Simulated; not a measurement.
Reaction (hydrogenolysis of a B–Si bond): `CB[SiH](C)F` + H₂ → `BC` + `C[SiH2]F`

Calculated with an electronic-structure code (gas phase, PBE0-D4/def2-TZVP geometries, no zero-point term in ΔE). CBS: MP2 limit from def2 TZ/QZ plus the TZ coupled-cluster correction, frozen cores. This one scheme is used for every species. Each species was taken in one conformer, which may not be the lowest.

```tsv
species	HF/def2-QZVPP energy (Eh)
`CB[SiH](C)F`	-493.62407
H₂	-1.13348
`BC`	-65.47124
`C[SiH2]F`	-429.31530
```

Problem. Work out ΔE.

Solution. ΔE = (-65.47124) + (-429.31530) − (-493.62407) − (-1.13348) = -0.02899 Eh = -76.1 kJ/mol. CCSD(T)/CBS gives -43.8 kJ/mol.

Largest T1 diagnostic among the species: 0.011.

From PBE to PBE0 (25 % exact exchange), in def2-TZVPP and without D4, ΔE moves by −7.0 kJ/mol. The D4 term adds +10.5 kJ/mol with B3LYP and +6.1 kJ/mol with PBE0; it sums over pairs of atoms, weighted by their polarisabilities, and B3LYP, whose exchange is more repulsive, gets the larger term. In def2-TZVPP, CCSD(T) changes the Hartree–Fock value by +29.8 kJ/mol (the triples alone add +5.0 kJ/mol) and MP2 changes it by +28.3 kJ/mol.

B3LYP here is the variant with VWN-RPA as its local correlation; programs differ in this.

Wall-clock times of runs on species here (2 to 13 atoms): PBE0-D4/def2-TZVPP single point (4 runs), 0.05 to 3.2 s each on 2 to 4 threads; PBE0-D4/def2-TZVP vibrational analysis (3 runs), 0.15 to 59 s each on 2 threads. They ran on AMD EPYC 7R13 or Arm Neoverse V1 (where recorded). Some hosts were shared with other jobs. The program was a development build.
